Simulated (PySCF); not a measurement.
A mixed set of molecules. Method: TDDFT wB97X-D/def2-SVPD, vertical, gas phase, core orbitals frozen in the response (PySCF 2.14.0, density-fitted response routines). Geometries: GFN2-xTB; one conformer of each isolated species. Triplets are in the Tamm–Dancoff approximation.

Question: Rank by computed lowest singlet excitation energy, highest first.
A. `C(=N/[H])/C(C1CC1)=C`
B. `Cc1nnc(C=O)o1`
C. `C=CC(=C)/C=N\C`
D. `C#C[C@@H]1CCCN1`
E. `C1=N[C@@H]1C1CCC1`

Answer: D (6.43 eV), E (4.92 eV), C (4.68 eV), A (4.46 eV), B (3.81 eV).

```tsv
SMILES	S1 (eV)	T1 (eV)	first f ≥ 0.01 (nm)	gap (eV)	HOMO (eV)	f (S1)	S1 mainly
C#C[C@@H]1CCCN1	6.43	5.56	193	10.80	-8.51	0.014	H→L (51%)
C1=N[C@@H]1C1CCC1	4.92	4.28	183	10.58	-9.29	0.001	H→L (94%)
C=CC(=C)/C=N\C	4.68	3.33	221	9.35	-8.82	0.003	H-1→L (30%)
[H]/N=C\C(=C)C1CC1	4.46	3.27	233	9.26	-8.93	0.003	H-1→L (95%)
Cc1nnc(C=O)o1	3.81	3.29	225	9.35	-10.19	0.000	H→L (70%)
```

H and L stand for HOMO and LUMO.

Timing: 5 timed runs behind this (TDDFT wB97X-D/def2-SVPD; inputs of 12 to 16 atoms) needed 36 to 93 s of wall time each (median 46 s), on one thread (processor not recorded).
